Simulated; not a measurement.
Input (r2SCANh/def2-TZVPD):

Input:
```yaml
crystal:
  periodic: [false, false, false]
  atoms:
    - {symbol: C, position_ang: [0.05865618, -0.88037539, 0.07896597]}
    - {symbol: C, position_ang: [-1.20765746, -0.54490941, 0.10147258]}
    - {symbol: F, position_ang: [-1.80648215, 0.60630057, 0.02029001]}
    - {symbol: Cl, position_ang: [1.33991758, 0.29425739, -0.08387619]}
    - {symbol: H, position_ang: [0.37374817, -1.90737191, 0.16065381]}
basis:
  gaussian:
    orbitals: def2-TZVPD
hamiltonian:
  xc: {name: r2SCANh}
magnetization: {spin_polarized: true, initial_magnetization: 1}
output: {forces: true}
```

Output:

```
WARN dft: RAYON_NUM_THREADS=1 ignored (pool sized by the plan → 1); use --threads N
Functional definition: r2SCANh
integrals: 0.07 GiB planned
876 factors; their error is unknown
mean field: 0.93 GiB planned
mean field evaluation 1: about -17321.6018 eV, gradient 2.9e1 eV
mean field evaluation 2: about -17318.3310 eV, gradient 3.7e1 eV
mean field evaluation 4: about -17325.4045 eV, gradient 3.1e0 eV
mean field evaluation 8: about -17325.4522 eV, gradient 1.2e-1 eV
mean field evaluation 16: about -17325.4582 eV, gradient 1.3e-3 eV
mean field -17325.45819956 eV, -636.6988452164 hartree, gradient 5.2e-5 eV, S^2 0.772349; 0 other end points of the search recorded, 0 dependent functions left out
the calculation of the forces begins
reference -17325.45822251 eV, -636.6988460599 hartree; 20, 19 occupied and 149, 150 virtual orbitals, 876 factors
Total energy: -17325.45822251 eV, -636.6988460599 hartree
Atom 0 at     0.058656    -0.880375     0.078966 Å, force     0.239697     0.188643    -0.027587 eV/Å
Atom 1 at    -1.207657    -0.544909     0.101473 Å, force    -0.121900     0.217761    -0.014992 eV/Å
Atom 2 at    -1.806482     0.606301     0.020290 Å, force     0.155080    -0.221044     0.013892 eV/Å
Atom 3 at     1.339918     0.294257    -0.083876 Å, force    -0.264549    -0.197328     0.029441 eV/Å
Atom 4 at     0.373748    -1.907372     0.160654 Å, force    -0.008329     0.011967    -0.000755 eV/Å
Dipole moment:    -0.047734    -0.233419     0.023613 e Å
```
